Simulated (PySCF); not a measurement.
ZrCp2Cl2, C₁₀H₁₀Cl₂Zr (singlet state).
Cartesian coordinates in Å at the PBE0-D3(BJ)/def2-SVP level; atoms count from 1:
```
atom  x, y, z in Å
Zr1    0.6845   -0.0034    0.0008
C2    -1.3354    0.2206    1.4746
C3    -0.4191    1.2067    1.9008
C4     0.7011    0.5454    2.4725
C5     0.4802   -0.8419    2.3851
C6    -0.7677   -1.0509    1.7432
H7    -2.3076    0.4038    1.0205
H8    -0.5450    2.2851    1.8108
H9     1.5913    1.0302    2.8682
H10    1.1703   -1.6206    2.7025
H11   -1.2207   -2.0181    1.5267
C12   -1.1845   -0.6342   -1.5326
C13   -0.0235   -1.1892   -2.1105
C14    0.8182   -0.1243   -2.5179
C15    0.1604    1.0906   -2.2199
C16   -1.0676    0.7837   -1.5925
H17   -2.0288   -1.1931   -1.1311
H18    0.2076   -2.2496   -2.1933
H19    1.8086   -0.2254   -2.9586
H20    0.5559    2.0888   -2.3955
H21   -1.8070    1.5063   -1.2496
Cl22   2.2659    1.8213   -0.0018
Cl23   2.2629   -1.8318   -0.0022
```

Theory: PySCF, PBE0-D3(BJ)/def2-SVP geometry optimisation, gas phase, def2 core potentials past Kr.

Take the most abundant isotopes and a rigid rotor. The values belong to one conformer.

Give the principal moments of inertia and the rotational constants in MHz.

Ia = 728.94, Ib = 886.36, Ic = 921.69 u·Å²; 505379 MHz·u·Å²/I gives A = 693.3, B = 570.2, C = 548.3 MHz.

Classify the top.

An asymmetric top. Ray's parameter κ = (2B − A − C)/(A − C) = -0.698; −1 is the prolate and +1 the oblate limit.

What does the inertial defect say?

Not planar: Δ = Ic − Ia − Ib = -693.61 u·Å². For a rigid frame Δ = −2 Σ m c², so Σ m c² = 346.80 u·Å² lies off the ab plane: 26.52 from hydrogen and 320.28 from heavier atoms. The atom farthest from that plane is 2.24 Å away.

Give the other two planar moments, Paa and Pbb, and the rms extents of the mass along the axes.

Paa = Σ m a² = (Ib + Ic − Ia)/2 = 539.55 and Pbb = Σ m b² = (Ia + Ic − Ib)/2 = 382.14 u·Å². With the mass M = 289.92 u, the rms extents √(P/M) along a, b and c are 1.36, 1.15, 1.09 Å.

Where do the levels up to J = 5 lie, in MHz?

Above 0(0,0):
J = 1: 1(0,1) 1118, 1(1,1) 1242, 1(1,0) 1263
J = 2: 2(0,2) 3353, 2(1,2) 3457, 2(1,1) 3522, 2(2,1) 3892, 2(2,0) 3894
J = 3: 3(0,3) 6698, 3(1,3) 6778, 3(1,2) 6909, 3(2,2) 7247, 3(2,1) 7260, 3(3,1) 7919, 3(3,0) 7919
J = 4: 4(0,4) 11147, 4(1,4) 11203, 4(1,3) 11421, 4(2,3) 11719, 4(2,2) 11757, 4(3,2) 12398, 4(3,1) 12399, 4(4,1) 13332, 4(4,0) 13332
J = 5: 5(0,5) 16696, 5(1,5) 16732, 5(1,4) 17054, 5(2,4) 17306, 5(2,3) 17387, 5(3,3) 17997, 5(3,2) 18003, 5(4,2) 18930, 5(4,1) 18930, 5(5,1) 20131, 5(5,0) 20131

Which lines would a microwave search look for?

The dipole components are |μa| = 0.04 D, |μb| = 4.57 D, |μc| = 0.04 D. The squared components, which scale the intensities, stand as 0.00 : 1.00 : 0.00 (a : b : c). Some lines, for components of 0.1 D or more:

```csv
type,branch,"J(Ka,Kc)",MHz,lower level (cm⁻¹)
b,Q,"2(2,0) ← 2(1,1)",372,0.117
b,Q,"2(2,1) ← 2(1,2)",435,0.115
b,R,"1(1,1) ← 0(0,0)",1242,0.000
b,R,"2(0,2) ← 1(1,1)",2111,0.041
b,R,"2(1,2) ← 1(0,1)",2338,0.037
b,R,"2(2,1) ← 1(1,0)",2628,0.042
b,R,"2(2,0) ← 1(1,1)",2653,0.041
```

Not checked by PBE0-D3(BJ)/def2-SVP frequencies. These are rigid-rotor constants of the computed structure; measured ground-state constants (B0) also hold zero-point vibration. Quadrupole hyperfine structure (35Cl) is left out.

On Arm Neoverse V2, one thread, shared host with 48 logical CPUs at a one-minute load of 34, this took 16 min of wall time and 1.7 GiB of memory at its peak. This is the geometry optimisation.
